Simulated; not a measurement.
Program: an electronic-structure code.

Input:

```yaml
crystal:
  lattice:
    - [0.0, 5.43, 5.43]
    - [5.43, 0.0, 5.43]
    - [5.43, 5.43, 0.0]
  atoms:
    - { symbol: Si, position: [0.00673246, 0.00569841, -0.015452] }
    - { symbol: Si, position: [0.12660968, 0.12577456, 0.11588846] }
    - { symbol: Si, position: [-0.00981421, -0.01078405, 0.48898852] }
    - { symbol: Si, position: [0.11424054, 0.1134559, 0.61326415] }
    - { symbol: Si, position: [0.00971041, 0.49838753, -0.00181135] }
    - { symbol: Si, position: [0.14172115, 0.61809372, 0.1179147] }
    - { symbol: Si, position: [0.00674629, 0.48475667, 0.50547953] }
    - { symbol: Si, position: [0.1265951, 0.61611286, 0.62557488] }
    - { symbol: Si, position: [0.49924446, 0.00881787, -0.00184038] }
    - { symbol: Si, position: [0.61901364, 0.14058003, 0.11806432] }
    - { symbol: Si, position: [0.48565146, 0.0058008, 0.50556702] }
    - { symbol: Si, position: [0.6170782, 0.12571689, 0.62553121] }
    - { symbol: Si, position: [0.51263922, 0.51145662, 0.01120202] }
    - { symbol: Si, position: [0.63670515, 0.63583035, 0.13564238] }
    - { symbol: Si, position: [0.49923328, 0.49834794, 0.50862378] }
    - { symbol: Si, position: [0.61903949, 0.61827011, 0.64032585] }
    - { symbol: Cu, position: [0.80903289, 0.80793311, 0.30768929] }
total_charge: 1
basis:
  ecutwfc: 420.0
kpoints:
  mp_grid: { grid: [2, 2, 2] }
hamiltonian:
  xc: lda
  pseudopotentials: { kind: paw, paw: { folder: soft_1 } }
scf:
  occupations: { method: fermi_dirac, width: 0.05 }
  lower_state_search: "off"
  max_iter: 87
neb:
  images: 0
  f_tol: 0.05
  max_iterations: 8
  order_check: false
  spring: 0.1
  optimiser: fire
  final_atoms:
    - { symbol: Si, position: [-0.01103548, -0.01070212, 0.03240367] }
    - { symbol: Si, position: [0.12594112, 0.12626493, 0.13155451] }
    - { symbol: Si, position: [0.0060367, 0.00639463, 0.50286883] }
    - { symbol: Si, position: [0.11314247, 0.11352299, 0.65977093] }
    - { symbol: Si, position: [0.00870192, 0.49889052, -0.00651832] }
    - { symbol: Si, position: [0.12594296, 0.61620288, 0.13155377] }
    - { symbol: Si, position: [0.00604054, 0.48465593, 0.50286799] }
    - { symbol: Si, position: [0.14025864, 0.61877248, 0.62215826] }
    - { symbol: Si, position: [0.49856496, 0.00903516, -0.00652002] }
    - { symbol: Si, position: [0.6158679, 0.12626533, 0.13156787] }
    - { symbol: Si, position: [0.48426132, 0.00641087, 0.50287985] }
    - { symbol: Si, position: [0.61839989, 0.14066267, 0.62215665] }
    - { symbol: Si, position: [0.4985663, 0.49888594, -0.00652239] }
    - { symbol: Si, position: [0.63561937, 0.63594841, 0.09244895] }
    - { symbol: Si, position: [0.51135955, 0.51174443, 0.46511014] }
    - { symbol: Si, position: [0.61839918, 0.61874197, 0.62215443] }
    - { symbol: Cu, position: [0.81180227, 0.81226261, 0.56362304] }
```

Run as:

```bash
$ dft run input.yaml --threads 1 --pin off --max-ram 3072MiB --backend cpu --events-out ev --progress --plain --runs-dir out
```

What happens when this is run?

The program refused the input.

```
Error: invalid value for `neb.images`: must be ≥ 1; got 0
```

The LDA path search behind this (17 atoms in its input) lasted 0.02 s of wall time on one thread of Arm Neoverse V2. The host was shared, and the program was a development build.
